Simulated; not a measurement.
Pa LXXIX, configuration [Ne] 3s1.75 3p1 4f0.25 (fractional occupations, a model configuration). All-electron calculation, scalar-relativistic Kohn-Sham, RPBE, spin-unpolarised, spherical densities, finite nucleus; Fermi nuclear charge, rms radius 5.6995 fm. Program: a radial shooting solver on a logarithmic mesh with Libxc functionals.

Normalised radial functions P(r) = r R(r), r in bohr:

r,2p,3d
0.0009808,0.0373,0.0001
0.001237,0.0541,0.0002
0.00156,0.0784,0.0004
0.001967,0.1135,0.0007
0.002481,0.1640,0.0013
0.003129,0.2362,0.0024
0.003946,0.3387,0.0045
0.004976,0.4826,0.0082
0.006275,0.6815,0.0151
0.007914,0.9508,0.0274
0.009981,1.3053,0.0496
0.01259,1.7541,0.0885
0.01587,2.2929,0.1556
0.02002,2.8922,0.2675
0.02525,3.4859,0.4471
0.03184,3.9656,0.7211
0.04015,4.1930,1.1110
0.05063,4.0427,1.6154
0.06386,3.4704,2.1835
0.07989,2.6081,2.6781
0.1007,1.6213,2.9560
0.1271,0.8014,2.8248
0.1602,0.2966,2.2482
0.2021,0.0762,1.4197
0.2548,0.0124,0.6707
0.3214,0.0011,0.2195
0.4053,0.0000,0.0452
0.5111,0.0000,0.0052
0.6446,0.0000,0.0003
0.8129,0.0000,0.0000

2p: eigenvalue -24800 eV, 0 radial nodes, <r> = 0.0533 bohr, 90 % of the charge inside 0.0869 bohr. 3d (empty): eigenvalue -9815.8 eV, 0 radial nodes, <r> = 0.125 bohr, 90 % of the charge inside 0.189 bohr.

The calculation behind this took 0.08 s on one thread (processor not recorded).
